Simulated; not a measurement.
Results of a calculation; reference values are marked as such.
Th IV, 87 electrons, occupied as [Rn] 5f1. Level of theory: Dirac Kohn-Sham, PBE, spin-unpolarised, spherical densities, finite nucleus; open shells fill j = l - 1/2 first; Fermi nuclear charge, rms radius 5.7848 fm (a radial shooting solver on a logarithmic mesh with Libxc functionals).

Radial electron density D(r) = 4 pi r^2 rho(r):

```
   r/bohr * D(r) (the largest magnitude, 172, reaches the edge; | marks zero)
 0.001193 |       *
   0.0014 |         *
  0.00163 |           *
 0.001898 |              *
 0.002209 |                *
 0.002572 |                    *
 0.002994 |                       *
 0.003485 |                           *
 0.004057 |                              *
 0.004724 |                                  *
 0.005499 |                                     *
 0.006453 |                                        *
 0.007512 |                                          *
 0.008746 |                                           *
  0.01018 |                                           *
  0.01185 |                                          *
   0.0138 |                                        *
  0.01606 |                                      *
   0.0187 |                                      *
  0.02177 |                                       *
  0.02534 |                                          *
   0.0295 |                                              *
  0.03462 |                                                   *
  0.04031 |                                                      *
  0.04693 |                                                      *
  0.05463 |                                                   *
   0.0636 |                                              *
  0.07404 |                                            *
  0.08619 |                                             *
   0.1003 |                                                 *
   0.1168 |                                                    *
    0.136 |                                                   *
   0.1596 |                                           *
   0.1858 |                                   *
   0.2163 |                               *
   0.2518 |                                  *
   0.2931 |                                     *
   0.3412 |                                   *
   0.3972 |                           *
   0.4625 |                   *
   0.5384 |             *
   0.6268 |           *
   0.7296 |          *
   0.8562 |        *
   0.9968 |      *
     1.16 |    *
    1.351 |   *
    1.573 |  *
    1.831 | *
    2.131 |*
    2.481 |*
    2.889 *
    3.363 *
    3.946 *
    4.594 *
    5.348 *
    6.226 *
```

D(r) has 4 maxima, at r = 0.00918, 0.0433, 0.121, 0.303 bohr, and minima at 0.0187, 0.0771, 0.216 bohr, inside which lie 2.07, 10.97, 30.17 electrons.

Cost: the run behind this took 0.19 s of wall time on one thread (processor not recorded).
